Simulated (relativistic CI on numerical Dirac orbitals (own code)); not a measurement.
Radial Dirac CI calculation of Ar²⁺.

Command:

```sh
python run_levels.py task.json out
```

Input:

```
atom Ar  Z=18  charge=2  electrons=16
nucleus A=40  rms_radius_fm=3.4274
hamiltonian dirac-coulomb  breit=on  qed=on  c_scale=0.8
orbitals kli  potential=per-configuration
slater_scale 1
correlation none
mixing on
grid step=0.0125 r_max=34.3
scf mixing=0.4 start=green max_iterations=150 tolerance=2e-08 node_fill=0.05
configurations
  [Ne] 3s2 3p4
end
```

Output:

```
SCF 1: [Ne] 3s2 3p4
 iter      energy (Ha)   residual   last orbital (Ha)
    1      -525.121147   1.27e+00     -2.13219
    2      -527.610831   5.35e-01     -1.70791
    3      -528.188214   2.99e-02     -1.49569
    4      -528.191958   2.80e-02     -1.55944
    5      -528.192991   1.55e-03     -1.53861
    6      -528.193007   1.58e-04     -1.53621
    7      -528.193009   6.30e-05     -1.53636
    8      -528.193011   1.31e-06     -1.53647
    9      -528.193011   5.03e-07     -1.53647
   10      -528.193011   3.20e-09     -1.53647
orbital energies (Ha): 1s -116.2653  2s -12.4225  2p1/2 -9.9920  2p3/2 -9.8628  3s -2.1003  3p1/2 -1.5489  3p3/2 -1.5365
configuration averages (Ha): Dirac-Coulomb, Breit, QED
  3p4                           -528.193011    0.206758    0.092244
levels: no., configuration, term, J, E (cm-1), weight
   1 3p4                    3P   2                0.0  1.00
   2 3p4                    3P   1             1782.1  1.00
   3 3p4                    3P   0             2476.6  1.00
   4 3p4                    1D   2            17334.4  1.00
   5 3p4                    1S   0            41905.8  1.00
lowest total energy -527.935443 Ha
end: converged
```

Against the reference input this run has: speed of light × 0.8. The reference run ends at -526.949024 Ha with Breit and QED terms. With a changed speed of light or nuclear radius the levels are not those of the real ion, and the QED model is not rescaled.

With so few configurations and no correlation, terms lie too far apart (by 10 to 50 % or more near neutrality), their order can be wrong, and levels of other configurations are missing.
